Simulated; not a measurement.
The ytterbium ion Yb3+, configuration [Xe] 4f13 (the NIST ground configuration).

All-electron calculation, Dirac Kohn-Sham, BLYP, spin-unpolarised, spherical densities, finite nucleus; open shells fill j = l - 1/2 first; Fermi nuclear charge, rms radius 5.3108 fm. Program: a radial shooting solver on a logarithmic mesh with Libxc functionals.

Energy parts (hartree):
part                       energy
total                 -14073.5375
kinetic                15631.3709
electron-nucleus      -34863.1761
Hartree                 5452.7397
exchange-correlation    -294.4721

Orbitals (lengths in bohr, moments of r in powers of bohr; r(90%) holds 90 % of the orbital's charge):
orbital  occ.  eigenvalue (hartree)   <1/r>       <r^4>  r(90%)
1s1/2       2             -2248.686   80.62   7.559e-07  0.0357
2s1/2       2             -381.8009   19.47   0.0001156   0.129
2p1/2       2             -364.2924   19.44  0.00007037   0.114
2p3/2       4             -325.8046   16.69  0.00009807   0.124
3s1/2       2             -87.02115   7.133    0.004346   0.318
3p1/2       2             -79.28124   7.051    0.003876   0.310
3p3/2       4             -71.11373   6.345    0.004961   0.329
3d3/2       4             -57.91535   6.233    0.003444   0.301
3d5/2       6             -56.13086   6.063    0.003715   0.307
4s1/2       2             -18.11204   2.988      0.1051   0.701
4p1/2       2             -14.97776   2.878      0.1170   0.721
4p3/2       4             -13.12335   2.633      0.1504   0.768
4d3/2       4              -7.96222   2.412      0.2049   0.831
4d5/2       6              -7.62386   2.352      0.2224   0.848
4f5/2       6              -1.34193   1.806       1.315    1.24
4f7/2       7              -1.29060   1.777       1.448    1.27
5s1/2       2              -3.13941   1.127       3.728    1.71
5p1/2       2              -2.26614  0.9984       6.070    1.94
5p3/2       4              -2.02143  0.9148       8.169    2.09

The highest occupied level is 4f7/2 at -35.119 eV. The electron density at the nucleus is 1.027e+06 e/bohr^3. For comparison, the ionisation energy in NIST's Atomic Spectra Database is 43.61 eV (semi-empirical). In exact Kohn-Sham theory the highest level is minus the ionisation energy, but local and semilocal functionals leave it too shallow, through self-interaction and a potential that decays too fast; potentials with the right tail come closer. The density falls to 0.001 e/bohr^3 at r = 3.10 bohr. Summed over all electrons, <r^2> = 32.45 bohr^2, which gives a Langevin (diamagnetic) susceptibility term of -25.7 x 10^-6 cm^3/mol.

Beside tabulated values, note that spin-unpolarised runs miss the spin-polarisation part of the exchange energy of open shells.

Time and hardware: the calculation behind this took 0.18 s (wall time) on one thread (processor not recorded).
